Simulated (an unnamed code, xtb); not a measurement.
**Relative energy of two structures of CH2OSn**

Structure I: a singlet given by its coordinates. Structure II: a singlet given by its coordinates. Both are isolated molecules in the gas phase, relaxed with B3LYP-D3(BJ)/def2-SVP.

I (Å):

```xyz
5

C     0.4214    0.6182    0.3770
O    -0.1548    1.3307   -0.2867
Sn    1.7258   -0.7161    1.8649
H     0.1313   -1.4997    2.0658
H     2.0162   -1.5900    0.3325
```

Close contacts (Å): C1–O2 1.13, C1–Sn3 2.39, Sn3–H4 1.79, Sn3–H5 1.79.

II (Å):

```yaml
atoms:
  - { symbol: C, position_ang: [0.5308, -0.9967, 0.5743] }
  - { symbol: O, position_ang: [1.0219, -1.5047, 1.5711] }
  - { symbol: Sn, position_ang: [2.0882, 0.6055, 0.5303] }
  - { symbol: H, position_ang: [-0.3823, -1.4546, 0.1074] }
  - { symbol: H, position_ang: [0.9979, 1.5999, 1.5498] }
```

Close contacts (Å): C1–O2 1.22, C1–Sn3 2.23, O2–Sn3 2.58, C1–H4 1.12, Sn3–H5 1.79.

Energies in hartree; the thermal terms are from B3LYP-D3(BJ)/def2-SVP harmonic frequencies (ideal gas, rigid rotor, one conformer each, 298.15 K, 1 atm) and include the zero-point energy:

|  | I | II |
| --- | --- | --- |
| E, CCSD(T)/def2-TZVPP | −327.985716 | −327.965082 |
| zero-point energy | 0.018046 | 0.022374 |
| H(298 K) − E | 0.024111 | 0.027665 |
| G(298 K) − E | −0.010858 | −0.005674 |

Question: Work out ΔE, ΔE₀, ΔH and ΔG for I → II in kJ/mol (1 Eh = 2625.50 kJ/mol) and the equilibrium ratio [II]/[I].

Answer: 1. ΔE = −327.965082 − (−327.985716) = +0.020634 Eh = +54.17 kJ/mol.
2. ΔE₀ = ΔE + ΔZPE = +0.020634 + (+0.004328) Eh = +65.54 kJ/mol.
3. ΔH = ΔE + (+0.003554) Eh = +63.51 kJ/mol.
4. ΔG = ΔE + (+0.005184) Eh = +67.79 kJ/mol, so ΔS = (ΔH − ΔG)/T = −14.4 J/(mol K).
5. kT = 0.9442 mEh, so K = [II]/[I] = exp(−ΔG/kT) = exp(−27.34) ≈ 1.3 × 10^−12.

Structure I is favoured at this temperature. An error of 4 kJ/mol in ΔG would change K by a factor of 5. Large T1 diagnostics make the coupled-cluster value less sure. Mirror images and further conformers aren't counted.

Other levels gave ΔE = +35.9 (B3LYP-D3(BJ)/def2-SVP); +77.4 (HF/def2-TZVPP); +54.3 (MP2/def2-TZVPP) kJ/mol. The correlated steps freeze 6 core orbitals; the filled d shell of Sn is correlated, in a basis made for valence electrons. Atoms past krypton carry core potentials in the def2 sets, without spin–orbit terms. Programs: unnamed code.

The unnamed code was a development build.
